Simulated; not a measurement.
Series: bare boron clusters. Gas-phase values, no solvent. Each species was relaxed from one start; no search for lower structures was made at this level. Multiplicities of some members were assumed. Strings in code marks are SMILES.

A: B24 double ring
B: B20 double ring
C: B7+ (capped hexagon)
D: B12 (quasi-planar)
E: B19- (B6 wheel inside B13)

Problem. Order them by HOMO (lowest first) at the level PBE-D3(BJ)/def2-SVPD // PBE0-D3(BJ)/def2-SVP run with an electronic-structure code.

Solution. C (-12.18 eV), D (-6.42 eV), A (-5.65 eV), B (-5.35 eV), E (-2.55 eV)
